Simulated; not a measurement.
Input:

Input:
```yaml
crystal:
  periodic: [false, false, false]
  atoms:
    - {symbol: F, position_ang: [-0.00000000, -0.00000000, -1.93506175]}
    - {symbol: Hg, position_ang: [0.00000000, 0.00000000, 0.00000000]}
    - {symbol: F, position_ang: [0.00000000, 0.00000000, 1.93506175]}
basis:
  gaussian:
    orbitals: def2-TZVP
hamiltonian:
  xc: {name: r2SCAN}
relax: {f_tol: 0.003, max_steps: 100}
```

Predict the final energy.

-353.24421 Eh (r2SCAN/def2-TZVP). The basis has 105 functions.
